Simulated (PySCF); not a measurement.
Isomers of C10H9FO.

All values: PBE0/pcSseg-1 (PySCF) at GFN2-xTB geometries, gas phase, one conformer each.

(1) Rank by HOMO energy, lowest first.
A. `[O:1]=[C:2]([F:3])[C@@H:4]1[CH2:5][C@@H:6]1[c:7]1[cH:8][cH:9][cH:10][cH:11][cH:12]1` with O1–C2–C4–C5 20°, C5–C6–C7–C8 -3°
B. `[CH2:1]=[C:2](/[CH:3]=[CH:4]/[CH:5]=[CH:6]\[F:7])[c:8]1[cH:9][cH:10][cH:11][o:12]1` with C1–C2–C3–C4 158°, C3–C4–C5–C6 179°, C1–C2–C8–C9 150°
C. `[CH2:1]=[CH:2][c:3]1[c:4]([CH3:5])[cH:6][cH:7][cH:8][c:9]1[C:10](=[O:11])[F:12]` with C1–C2–C3–C4 119°, C8–C9–C10–O11 151°

Results:

(1) C (-7.25 eV), A (-7.13 eV), B (-6.02 eV).

All values together:

| SMILES | μ (D) | HOMO (eV) | LUMO (eV) | lowest IAO charge (e) | highest IAO charge (e) | lowest Hirshfeld charge (e) | highest Hirshfeld charge (e) |
| --- | --- | --- | --- | --- | --- | --- | --- |
| C=C(/C=C/C=C\F)c1ccco1 | 1.06 | -6.02 | -1.49 | -0.316 (C) | +0.173 (H) | -0.102 (C) | +0.064 (H) |
| C/C=C(\C(=O)F)c1ccccc1 | 3.43 | -7.15 | -1.87 | -0.434 (C) | +0.592 (C) | -0.214 (O) | +0.229 (C) |
| C=Cc1c(C)cccc1C(=O)F | 4.04 | -7.25 | -1.81 | -0.428 (C) | +0.597 (C) | -0.220 (O) | +0.227 (C) |
| O=C(F)[C@@H]1C[C@@H]1c1ccccc1 | 3.20 | -7.13 | -0.70 | -0.395 (O) | +0.611 (C) | -0.214 (O) | +0.234 (C) |

Conformers: `[CH2:1]=[C:2](/[CH:3]=[CH:4]/[CH:5]=[CH:6]\[F:7])[c:8]1[cH:9][cH:10][cH:11][o:12]1` with C1–C2–C3–C4 158°, C3–C4–C5–C6 179°, C1–C2–C8–C9 150°; `[CH3:1]/[CH:2]=[C:3](\[C:4](=[O:5])[F:6])[c:7]1[cH:8][cH:9][cH:10][cH:11][cH:12]1` with C2–C3–C4–O5 17°, C2–C3–C7–C8 47°; `[CH2:1]=[CH:2][c:3]1[c:4]([CH3:5])[cH:6][cH:7][cH:8][c:9]1[C:10](=[O:11])[F:12]` with C1–C2–C3–C4 119°, C8–C9–C10–O11 151°; `[O:1]=[C:2]([F:3])[C@@H:4]1[CH2:5][C@@H:6]1[c:7]1[cH:8][cH:9][cH:10][cH:11][cH:12]1` with O1–C2–C4–C5 20°, C5–C6–C7–C8 -3°.

Timing: 4 timed runs behind this (PBE0/pcSseg-1 NMR shielding; inputs of 21 atoms) took 55 to 74 s of wall time each, on one thread of Arm Neoverse V1 or Arm Neoverse V2 (where recorded). Some hosts were shared with other jobs.
